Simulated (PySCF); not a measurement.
Input file for PySCF: R-BP86/6-31G* on BH5O (SMILES B.O), a point of a bond scan (R = 1.079 Å).

```python
from pyscf import gto, scf, dft, mp
from pyscf.data.elements import chemcore

mol = gto.M(
    atom='''
    B     0.87513279    0.07069672    0.37828373
    H     1.21709693   -0.95300481    0.38190422
    H     1.39181257    0.79226646   -0.43629301
    H     0.66168382    0.56389214    1.45036929
    O    -0.73148871   -0.11392393   -0.23247977
    H    -0.68942515   -0.48883268   -1.12209752
    H    -1.14291849    0.75733131   -0.30586579
    ''',
    basis='6-31g*',
    cart=True,
    charge=0, spin=0, verbose=3, max_memory=1800)
mf = dft.RKS(mol, xc='b88,p86')
mf.conv_tol = 1e-8
mf.max_cycle = 100
mf.kernel()
if not mf.converged:
    mf = mf.newton().run(mf.mo_coeff, mf.mo_occ)
```

Output:

```
converged SCF energy = -103.02900368327
```

The calculation finished and met its thresholds.

Cost: very roughly 1.9 core-seconds.
